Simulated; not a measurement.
Born–Oppenheimer molecular dynamics of BCl2FH3N (8 atoms, charge 0, multiplicity 1). It starts at the highest image of a converged band. Of that band: The profile has 2 maxima (images 6, 9) with wells between them (image 7): this band takes more than one step, which may be the mechanism or a detour left from its start path. A vibrational analysis at the climbing image gives one clearly imaginary mode, 569i cm⁻¹: a first-order saddle point.

Theory: RKS revPBE/def2-SVP.

| Quantity | Value |
| --- | --- |
| ensemble | NVE (velocity Verlet) |
| time step | 0.5 fs |
| steps asked | 200 |
| starting velocities drawn for | 300 K |
| seed | 4200 |

Frames 1 fs apart, positions in Å.

Velocities at 85 fs (Å/ps):

```
B -7.66 10.45 -2.93
F 4.98 -20.31 -3.62
Cl -0.64 -5.06 0.16
N 1.78 -8.59 -3.52
H 3.65 0.04 -10.07
H 12.62 -0.90 -4.29
Cl -1.09 14.21 5.01
H 8.32 69.11 -18.75
```

```xyz
8
Properties=species:S:1:pos:R:3 time_fs=85 energy_less_start_eV=-1.128 T=1755
B -0.006 -0.273 -0.077
F 0.019 -0.688 1.185
Cl 1.492 0.150 -1.017
N -1.237 -0.204 -0.774
H -2.112 -0.393 -0.233
H -1.431 0.093 -1.698
Cl -0.067 2.613 1.059
H 0.540 3.600 1.751
8
Properties=species:S:1:pos:R:3 time_fs=86 energy_less_start_eV=-1.117 T=1741
B -0.014 -0.262 -0.081
F 0.024 -0.708 1.182
Cl 1.492 0.145 -1.017
N -1.236 -0.213 -0.777
H -2.105 -0.392 -0.245
H -1.418 0.094 -1.708
Cl -0.068 2.628 1.064
H 0.546 3.664 1.729
8
Properties=species:S:1:pos:R:3 time_fs=87 energy_less_start_eV=-1.114 T=1737
B -0.021 -0.252 -0.086
F 0.029 -0.728 1.178
Cl 1.491 0.140 -1.017
N -1.235 -0.222 -0.778
H -2.095 -0.391 -0.260
H -1.403 0.099 -1.727
Cl -0.069 2.643 1.069
H 0.543 3.713 1.698
8
Properties=species:S:1:pos:R:3 time_fs=88 energy_less_start_eV=-1.108 T=1729
B -0.028 -0.242 -0.091
F 0.035 -0.748 1.175
Cl 1.490 0.135 -1.016
N -1.234 -0.231 -0.780
H -2.086 -0.392 -0.275
H -1.386 0.104 -1.747
Cl -0.070 2.658 1.075
H 0.532 3.748 1.658
8
Properties=species:S:1:pos:R:3 time_fs=89 energy_less_start_eV=-1.110 T=1732
B -0.034 -0.233 -0.096
F 0.040 -0.768 1.171
Cl 1.489 0.129 -1.016
N -1.234 -0.239 -0.782
H -2.084 -0.394 -0.286
H -1.366 0.108 -1.761
Cl -0.070 2.674 1.081
H 0.513 3.768 1.611
8
Properties=species:S:1:pos:R:3 time_fs=90 energy_less_start_eV=-1.119 T=1743
B -0.038 -0.224 -0.100
F 0.045 -0.788 1.166
Cl 1.488 0.124 -1.015
N -1.234 -0.247 -0.785
H -2.093 -0.399 -0.293
H -1.344 0.109 -1.764
Cl -0.070 2.690 1.087
H 0.489 3.777 1.559
8
Properties=species:S:1:pos:R:3 time_fs=91 energy_less_start_eV=-1.098 T=1716
B -0.041 -0.217 -0.104
F 0.051 -0.807 1.161
Cl 1.487 0.119 -1.014
N -1.234 -0.255 -0.790
H -2.110 -0.406 -0.296
H -1.320 0.106 -1.757
Cl -0.071 2.706 1.093
H 0.464 3.784 1.506
8
Properties=species:S:1:pos:R:3 time_fs=92 energy_less_start_eV=-1.032 T=1631
B -0.043 -0.212 -0.107
F 0.056 -0.825 1.156
Cl 1.486 0.114 -1.013
N -1.235 -0.262 -0.795
H -2.129 -0.414 -0.301
H -1.296 0.102 -1.743
Cl -0.071 2.722 1.099
H 0.443 3.797 1.455
8
Properties=species:S:1:pos:R:3 time_fs=93 energy_less_start_eV=-0.971 T=1554
B -0.043 -0.209 -0.108
F 0.061 -0.843 1.149
Cl 1.485 0.108 -1.012
N -1.237 -0.268 -0.800
H -2.145 -0.422 -0.308
H -1.275 0.098 -1.730
Cl -0.072 2.738 1.105
H 0.429 3.825 1.409
8
Properties=species:S:1:pos:R:3 time_fs=94 energy_less_start_eV=-0.972 T=1555
B -0.042 -0.207 -0.108
F 0.066 -0.860 1.142
Cl 1.484 0.103 -1.011
N -1.240 -0.275 -0.804
H -2.153 -0.429 -0.322
H -1.257 0.097 -1.724
Cl -0.073 2.753 1.111
H 0.424 3.872 1.368
8
Properties=species:S:1:pos:R:3 time_fs=95 energy_less_start_eV=-1.009 T=1601
B -0.040 -0.208 -0.107
F 0.071 -0.876 1.134
Cl 1.482 0.098 -1.010
N -1.244 -0.281 -0.808
H -2.155 -0.435 -0.341
H -1.243 0.101 -1.730
Cl -0.074 2.768 1.116
H 0.426 3.932 1.330
8
Properties=species:S:1:pos:R:3 time_fs=96 energy_less_start_eV=-1.013 T=1606
B -0.036 -0.212 -0.105
F 0.076 -0.892 1.126
Cl 1.481 0.093 -1.008
N -1.248 -0.287 -0.810
H -2.151 -0.440 -0.364
H -1.233 0.108 -1.745
Cl -0.075 2.783 1.122
H 0.429 3.995 1.293
```

Of the whole run (100 fs, mean temperature of the second half 1405 K): The conserved energy stayed within 0.23 meV per atom of its start (net change 0.052 meV per atom), so the integration is sound. The kinetic energy rose, since the run started high on the potential surface and went downhill. It ends in pieces (BClFH2N + ClH), so much of that is their flight and rotation, not heat. A run of 0.1 ps of so small a system gives no equilibrium averages. The orbitals stay closed-shell, which can raise the energy where a bond breaks towards radicals; this wasn't checked here.

The run took 120 s on 2 threads of AMD EPYC 9R45 96-Core Processor (Zen 5) (shared host), peak memory 0.14 GiB.
